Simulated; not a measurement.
Values are calculated unless marked as measured or tabulated.
All-electron atom: the neptunium ion Np11+ in [Hg] 6p2. Level of theory: scalar-relativistic Kohn-Sham, LB94 model potential, spin-polarised, spherical densities, finite nucleus; open shells are filled with parallel spins first (spin-orbit coupling, left out, can overturn this in heavy ions); Fermi nuclear charge, rms radius 5.7436 fm (a radial shooting solver on a logarithmic mesh with Libxc functionals).

Radial electron density D(r) = 4 pi r^2 rho(r):

```
   r/bohr * D(r) (the largest magnitude, 182, reaches the edge; | marks zero)
 0.001106 |       *
 0.001463 |          *
 0.001952 |               *
 0.002603 |                    *
 0.003472 |                           *
  0.00463 |                                 *
 0.006127 |                                      *
 0.008171 |                                        *
   0.0109 |                                       *
  0.01454 |                                    *
  0.01939 |                                    *
  0.02565 |                                          *
  0.03421 |                                                    *
  0.04563 |                                                      *
  0.06086 |                                              *
  0.08118 |                                            *
   0.1074 |                                                    *
   0.1433 |                                               *
   0.1911 |                                 *
   0.2548 |                                    *
   0.3399 |                                  *
   0.4533 |                 *
   0.5998 |           *
      0.8 |        *
    1.067 |    *
    1.423 | *
    1.898 *
    2.511 *
     3.35 *
```

D(r) has 4 maxima, at r = 0.00837, 0.0418, 0.116, 0.287 bohr, and minima at 0.0169, 0.0737, 0.205 bohr, inside which lie 1.83, 10.87, 30.14 electrons.

The calculation behind this took 0.61 s (wall time) on one thread (processor not recorded).
